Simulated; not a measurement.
All-electron atom: Db+ in [Rn] 5f14 6d2 7s2.

Method: Dirac Kohn-Sham, PBEsol, spin-unpolarised, spherical densities, finite nucleus; open shells fill j = l - 1/2 first; Fermi nuclear charge, rms radius 5.96 fm (estimated from 0.836 A^(1/3) + 0.57 fm); computed with a radial shooting solver on a logarithmic mesh with Libxc functionals.

Energy parts (Ry):
| part | energy |
|---|---|
| total | -79419.8242 |
| kinetic | 106203.9364 |
| electron-nucleus | -213298.3180 |
| Hartree | 28890.0940 |
| exchange-correlation | -1215.5366 |

Orbitals (lengths in bohr, moments of r in powers of bohr; r(max) is where P^2 peaks):
[
 {"orbital": "1s1/2", "occ.": "2", "eigenvalue (Ry)": "-11835.79", "<r^2>": "0.0001760", "r(max)": "0.006221", "<1/r>": "159.1", "<r^4>": "9.354e-08"},
 {"orbital": "2s1/2", "occ.": "2", "eigenvalue (Ry)": "-2332.454", "<r^2>": "0.002529", "r(max)": "0.03912", "<1/r>": "41.66", "<r^4>": "0.00001174"},
 {"orbital": "2p1/2", "occ.": "2", "eigenvalue (Ry)": "-2265.008", "<r^2>": "0.001674", "r(max)": "0.02654", "<1/r>": "41.90", "<r^4>": "6.348e-06"},
 {"orbital": "2p3/2", "occ.": "4", "eigenvalue (Ry)": "-1708.804", "<r^2>": "0.002825", "r(max)": "0.03735", "<1/r>": "26.61", "<r^4>": "0.00001576"},
 {"orbital": "3s1/2", "occ.": "2", "eigenvalue (Ry)": "-613.2016", "<r^2>": "0.01653", "r(max)": "0.1116", "<1/r>": "14.85", "<r^4>": "0.0004186"},
 {"orbital": "3p1/2", "occ.": "2", "eigenvalue (Ry)": "-581.0358", "<r^2>": "0.01458", "r(max)": "0.1022", "<1/r>": "14.81", "<r^4>": "0.0003436"},
 {"orbital": "3p3/2", "occ.": "4", "eigenvalue (Ry)": "-448.5653", "<r^2>": "0.02056", "r(max)": "0.1233", "<1/r>": "10.74", "<r^4>": "0.0006628"},
 {"orbital": "3d3/2", "occ.": "4", "eigenvalue (Ry)": "-398.0539", "<r^2>": "0.01516", "r(max)": "0.09369", "<1/r>": "10.65", "<r^4>": "0.0004049"},
 {"orbital": "3d5/2", "occ.": "6", "eigenvalue (Ry)": "-373.6634", "<r^2>": "0.01671", "r(max)": "0.09903", "<1/r>": "9.960", "<r^4>": "0.0004823"},
 {"orbital": "4s1/2", "occ.": "2", "eigenvalue (Ry)": "-168.4822", "<r^2>": "0.07482", "r(max)": "0.2471", "<1/r>": "6.356", "<r^4>": "0.008008"},
 {"orbital": "4p1/2", "occ.": "2", "eigenvalue (Ry)": "-153.1535", "<r^2>": "0.07320", "r(max)": "0.2417", "<1/r>": "6.262", "<r^4>": "0.007845"},
 {"orbital": "4p3/2", "occ.": "4", "eigenvalue (Ry)": "-116.4095", "<r^2>": "0.09808", "r(max)": "0.2810", "<1/r>": "4.871", "<r^4>": "0.01392"},
 {"orbital": "4d3/2", "occ.": "4", "eigenvalue (Ry)": "-92.35074", "<r^2>": "0.09435", "r(max)": "0.2672", "<1/r>": "4.702", "<r^4>": "0.01357"},
 {"orbital": "4d5/2", "occ.": "6", "eigenvalue (Ry)": "-86.03846", "<r^2>": "0.1017", "r(max)": "0.2777", "<1/r>": "4.458", "<r^4>": "0.01569"},
 {"orbital": "4f5/2", "occ.": "6", "eigenvalue (Ry)": "-54.34232", "<r^2>": "0.08962", "r(max)": "0.2295", "<1/r>": "4.233", "<r^4>": "0.01374"},
 {"orbital": "4f7/2", "occ.": "8", "eigenvalue (Ry)": "-52.53946", "<r^2>": "0.09293", "r(max)": "0.2339", "<1/r>": "4.141", "<r^4>": "0.01471"},
 {"orbital": "5s1/2", "occ.": "2", "eigenvalue (Ry)": "-40.81366", "<r^2>": "0.2982", "r(max)": "0.4975", "<1/r>": "2.913", "<r^4>": "0.1239"},
 {"orbital": "5p1/2", "occ.": "2", "eigenvalue (Ry)": "-34.24781", "<r^2>": "0.3138", "r(max)": "0.5049", "<1/r>": "2.805", "<r^4>": "0.1394"},
 {"orbital": "5p3/2", "occ.": "4", "eigenvalue (Ry)": "-24.29439", "<r^2>": "0.4206", "r(max)": "0.5815", "<1/r>": "2.264", "<r^4>": "0.2510"},
 {"orbital": "5d3/2", "occ.": "4", "eigenvalue (Ry)": "-14.70665", "<r^2>": "0.4944", "r(max)": "0.6089", "<1/r>": "2.049", "<r^4>": "0.3639"},
 {"orbital": "5d5/2", "occ.": "6", "eigenvalue (Ry)": "-13.25685", "<r^2>": "0.5363", "r(max)": "0.6320", "<1/r>": "1.948", "<r^4>": "0.4294"},
 {"orbital": "5f5/2", "occ.": "6", "eigenvalue (Ry)": "-2.43829", "<r^2>": "0.9419", "r(max)": "0.7161", "<1/r>": "1.485", "<r^4>": "1.700"},
 {"orbital": "5f7/2", "occ.": "8", "eigenvalue (Ry)": "-2.19313", "<r^2>": "1.002", "r(max)": "0.7313", "<1/r>": "1.441", "<r^4>": "1.958"},
 {"orbital": "6s1/2", "occ.": "2", "eigenvalue (Ry)": "-6.72315", "<r^2>": "1.385", "r(max)": "1.025", "<1/r>": "1.229", "<r^4>": "2.745"},
 {"orbital": "6p1/2", "occ.": "2", "eigenvalue (Ry)": "-4.63523", "<r^2>": "1.671", "r(max)": "1.096", "<1/r>": "1.108", "<r^4>": "4.129"},
 {"orbital": "6p3/2", "occ.": "4", "eigenvalue (Ry)": "-2.96312", "<r^2>": "2.485", "r(max)": "1.309", "<1/r>": "0.8730", "<r^4>": "9.315"},
 {"orbital": "6d3/2", "occ.": "2", "eigenvalue (Ry)": "-0.82738", "<r^2>": "5.726", "r(max)": "1.730", "<1/r>": "0.5807", "<r^4>": "58.63"},
 {"orbital": "6d5/2", "occ.": "0", "eigenvalue (Ry)": "-0.72972", "<r^2>": "6.619", "r(max)": "1.848", "<1/r>": "0.5379", "<r^4>": "78.75"},
 {"orbital": "7s1/2", "occ.": "2", "eigenvalue (Ry)": "-0.97293", "<r^2>": "9.503", "r(max)": "2.555", "<1/r>": "0.4336", "<r^4>": "134.7"},
 {"orbital": "7p1/2", "occ.": "0", "eigenvalue (Ry)": "-0.59877", "<r^2>": "14.30", "r(max)": "3.060", "<1/r>": "0.3514", "<r^4>": "315.0"},
 {"orbital": "7p3/2", "occ.": "0", "eigenvalue (Ry)": "-0.44725", "<r^2>": "20.97", "r(max)": "3.720", "<1/r>": "0.2878", "<r^4>": "670.1"}
]

The highest occupied level is 6d3/2 at -11.257 eV. The electron density at the nucleus is 1.875e+07 e/bohr^3. Summed over all electrons, <r^2> = 71.56 bohr^2, which gives a Langevin (diamagnetic) susceptibility term of -56.7 x 10^-6 cm^3/mol.

The run behind this took 0.21 s on one thread (processor not recorded).
